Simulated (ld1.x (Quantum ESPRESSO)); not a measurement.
## Logarithmic derivatives: iridium, PAW

iridium (Ir), PAW, made with ld1.x (Quantum ESPRESSO) 7.5 (PW91, fully relativistic). Core [Kr] 4d10 4f14 5s2, reference 5p6 5d7 6s2 6p0. Waves: 6s (bound): rcut 2.45, rcutus 2.75 bohr; 6s channel at 0.2 Ry: rcut 2.45, rcutus 2.75 bohr; 5p (bound): rcut 1.80, rcutus 2.15 bohr; 6p (bound, empty): rcut 1.80, rcutus 2.15 bohr; 5d (bound): rcut 2.10, rcutus 2.30 bohr; 5d channel at 3.7 Ry: rcut 2.10, rcutus 2.30 bohr. Local part: all-electron potential smoothed inside 1.70 bohr (lloc = -2). Core correction: a·sin(br)/r model core inside 2.20 bohr. Augmentation charge: PSQ, inside the norm-conserving radii.

Open shells are filled in proportion to 2j + 1 (rel_dist='average').

The phase is arctan(r·u′/u) with u = r·R(r), unwrapped; energies in Ry, scanned from -6 to 5 Ry. A pole is an energy at which the radial function vanishes at the test radius. The pseudo phase is shifted by a multiple of π to meet the all-electron one at the reference energy, and phase errors are pseudo minus all-electron; the curves can meet again beyond the range given. Levels narrower than the energy grid can be missing from the lists of poles.

```
channel  radius (bohr)  reference energy (Ry)  poles, all-electron  poles, pseudo  unbroken range about the reference energy with phases within 0.05 rad  phase error 1 Ry above the reference energy (rad)
      s           3.00                  -0.47                 0.69           0.69                                                              below 3.3                                             -0.000
   p3/2           3.00                  -0.08          -3.73, 2.13    -3.73, 2.08                                                              below 3.6                                             -0.003
   d3/2           3.00                  -0.59          -0.40, 4.21    -0.40, 4.21                                                              below 1.5                                             -0.004
   d5/2           3.00                  -0.49          -0.28, 4.35    -0.28, 4.33                                                              below 1.6                                             -0.004
```

The ghost test of this file was not conclusive.

Phases in the s channel:

```tsv
E (Ry)	all-electron	pseudo
-6.00	1.425	1.425
-5.48	1.417	1.417
-4.96	1.407	1.407
-4.44	1.396	1.395
-3.92	1.381	1.381
-3.40	1.362	1.362
-2.88	1.335	1.335
-2.36	1.295	1.295
-1.84	1.226	1.225
-1.32	1.067	1.067
-0.80	0.412	0.412
-0.28	-1.101	-1.101
0.24	-1.458	-1.458
0.76	-1.583	-1.584
1.28	-1.660	-1.658
1.80	-1.731	-1.728
2.32	-1.823	-1.818
2.84	-1.996	-1.980
3.36	-2.523	-2.461
3.88	-3.839	-3.780
4.40	-4.347	-4.337
4.92	-4.509	-4.510
```

The calculation behind this took 3.1 s of wall time on one thread (processor not recorded).
